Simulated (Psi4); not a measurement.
**Nuclear repulsion and electron count by hand**

System: H2Be, charge -1, doublet, at the geometry of the source list (a state made from the parent by changing its charge; the spin is typed, not shown lowest) (a gas-phase anion, which may not be bound at this level). Level: B3LYP/6-311G** in Psi4. Sums are taken with unrounded values, so a last digit can differ.

Coordinates (Å):

```
atom         x         y         z
----  --------  --------  --------
Be1    0.00000   0.00000   0.00000
H2     0.53390  -0.70850   0.92260
H3    -0.53390   0.70850  -0.92260
```

Question: Work out the nuclear repulsion energy and the numbers of alpha and beta electrons.

Answer: In atomic units each pair adds Z_i Z_j / r_ij, with r in bohr (1 bohr = 0.529177 Å).
| pair | r (Å) | r (bohr) | Z_i Z_j | term (Eh) |
|---|---|---|---|---|
| Be1-H2 | 1.2799 | 2.4187 | 4 | 1.6538 |
| Be1-H3 | 1.2799 | 2.4187 | 4 | 1.6538 |
| H2-H3 | 2.5599 | 4.8374 | 1 | 0.2067 |
The sum is 3.5143 Eh; Psi4 gives 3.5143 Eh. The atomic numbers add up to 6, so at charge -1 there are 7 electrons; multiplicity 2 means 1 unpaired, so 4 alpha and 3 beta.
